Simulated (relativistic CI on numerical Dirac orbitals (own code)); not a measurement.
Calculated levels, Rf²⁺

Computed by Dirac-Coulomb-Breit CI, orbitals from a KLI potential per configuration, model QED (radiative potential, 1s self-energy scaled to tabulated hydrogen-like ionisation energies), valence Slater integrals scaled by 0.85, P86 correlation energy added to each configuration (own radial code, finite nucleus).

Configurations in the expansion (outside the closed core [Rn]): 5f14.7s2, 5f14.7s.6d, 5f14.6d2, 5f14.7s.7p, 5f14.6d.7p, 5f14.7p2, 5f14.7s.7d, 5f14.6d.7d, 5f14.7s.7f, 5f14.6d.6f, 5f14.7s.8s, 5f14.7d2, 5f14.6d.8s, 5f13.7s.6d2, 5f14.7s.8p, 5f14.6d.7f. Levels of other configurations are missing.

```tsv
No.	Configuration	Term	J	E (eV)	%	Lifetime (s)
1	5f14.7s2	1S	0	0.0000	95	
2	5f14.7s.6d	3D	1	0.8074	100	
3	5f14.7s.6d	3D	2	0.9445	82	3.02e+01
4	5f14.7s.6d	3D	3	1.5843	100	4.95e-01
5	5f14.7s.6d	1D	2	1.8165	46	3.31e-01
6	5f14.6d2	3F	2	2.4168	83	
7	5f14.6d2	3F	3	2.8389	100	
8	5f14.6d2	3F	4	3.3318	90	
9	5f14.6d2	3P	0	3.3537	91	
10	5f14.6d2	3P	1	3.7155	100	
11	5f14.6d2	3P	2	3.7997	72	
12	5f14.6d2	1G	4	4.2982	90	1.00e-01
13	5f14.7s.7p	3P°	0	4.4277	98	9.28e-09
14	5f14.6d2	1D	2	4.6463	56	2.98e-02
15	5f14.7s.7p	3P°	1	4.7883	76	5.43e-09
16	5f14.6d.7p	3F°	2	5.8324	73	2.15e-09
17	5f14.6d2	1S	0	6.0388	83	
18	5f14.6d.7p	3D°	1	6.6197	49	1.16e-09
19	5f14.7s.7p	3P°	2	6.8928	63	4.92e-09
20	5f14.6d.7p	3F°	3	7.1755	73	1.54e-09
21	5f14.7s.7p	3P°	2	7.3039	36	1.05e-09
22	5f14.7s.7p	1P°	1	7.9703	43	5.14e-10
23	5f14.6d.7p	3D°	2	8.1529	50	6.64e-10
24	5f14.6d.7p	3D°	3	8.5364	47	7.03e-10
25	5f14.6d.7p	3P°	0	8.6895	98	5.41e-10
26	5f14.6d.7p	3P°	1	8.7188	82	5.35e-10
27	5f14.6d.7p	3F°	4	8.9872	99	7.92e-10
28	5f14.6d.7p	3P°	2	9.2101	60	5.88e-10
29	5f14.6d.7p	1F°	3	9.5213	64	6.52e-10
30	5f14.6d.7p	1P°	1	10.6029	57	3.50e-10
31	5f14.7p2	3P	0	11.8774	76	4.50e-10
32	5f14.7s.8s	3S	1	12.2769	96	7.11e-10
33	5f14.6d.8s	3D	1	12.7419	96	1.04e-09
34	5f14.6d.8s	3D	2	12.7610	54	1.20e-09
35	5f14.7s.8s	1S	0	12.8170	92	1.04e-09
36	5f14.7s.7d	1D	2	13.1583	37	
37	5f14.7p2	3P	1	13.2124	79	3.72e-10
38	5f14.7s.7d	3D	1	13.5401	49	
39	5f14.6d.8s	3D	3	13.5974	56	9.45e-10
40	5f14.7s.7d	3D	2	13.6635	73	
41	5f14.6d.7d	3G	3	13.6867	61	7.79e-10
42	5f14.6d.8s	1D	2	13.7654	26	5.37e-10
43	5f14.7s.7d	3D	1	13.8147	45	
44	5f14.7s.7d	3D	3	13.8812	54	
45	5f14.6d.7d	3F	2	13.8968	31	7.84e-10
46	5f14.7s.7d	3D	3	13.9976	28	
47	5f14.6d.7d	3F	2	14.0269	41	9.14e-10
48	5f14.6d.7d	3G	4	14.0882	79	9.05e-10
49	5f14.7s.8p	3P°	0	14.3272	99	6.76e-09
50	5f14.6d.7d	3S	1	14.3502	35	6.18e-10
51	5f14.7s.8p	3P°	1	14.4195	81	5.15e-09
52	5f14.6d.7d	3D	2	14.4907	39	5.00e-10
53	5f14.6d.7d	3P	0	14.5124	77	7.08e-10
54	5f14.6d.7d	3F	3	14.6869	57	7.91e-10
55	5f14.6d.7d	3D	3	14.7676	73	8.74e-10
56	5f14.6d.7d	3G	5	14.8279	100	9.15e-10
57	5f14.6d.7d	3F	4	14.8846	58	8.38e-10
58	5f14.6d.7d	1P	1	14.9031	45	8.60e-10
59	5f14.6d.7d	3P	1	15.0817	70	5.72e-10
60	5f14.6d.7d	1D	2	15.0835	58	7.43e-10
61	5f14.7s.8p	3P°	2	15.1144	99	1.93e-09
62	5f14.6d.7d	3P	2	15.1644	70	3.89e-10
63	5f14.6d.7d	1G	4	15.1938	62	1.03e-09
64	5f14.6d.6f	1G°	4	15.2573	42	1.34e-09
65	5f14.6d.6f	3F°	2	15.3369	68	5.46e-10
66	5f14.6d.6f	3H°	4	15.3415	48	6.63e-10
67	5f14.7s.8p	1P°	1	15.3836	72	5.77e-10
68	5f14.6d.6f	3F°	3	15.3908	54	3.81e-10
69	5f14.6d.6f	3H°	5	15.4667	70	7.70e-10
70	5f14.6d.7d	1S	0	15.5063	63	1.26e-09
```

Energies count from the lowest computed level; ° marks odd parity; lifetimes are radiative, by E1, M1, E2 decay to levels of this space only; some are left blank where a channel outside the calculation adds to the decay or the decay crosses a small, uncertain gap.

The mean weight of the leading LS term, summed over parents, in these 70 levels is 68 %, and that of the leading jj configuration (from the same eigenvectors) 77 %.

Correlation outside the listed configurations is missing or only estimated: errors of thousands of cm⁻¹ between configurations and terms are usual at this charge. Rates and lifetimes follow the computed energies and can be off by large factors. The fine structure of a lone outer electron comes out too small, for d and f at times inverted, and misplaced configurations move strength between like terms.

LS names give the leading component of a level, which can be under half, so a name can repeat, a term be missing and a line seem to break the LS rules.

Cost: the run behind this took 2.3 s on one thread (processor not recorded).
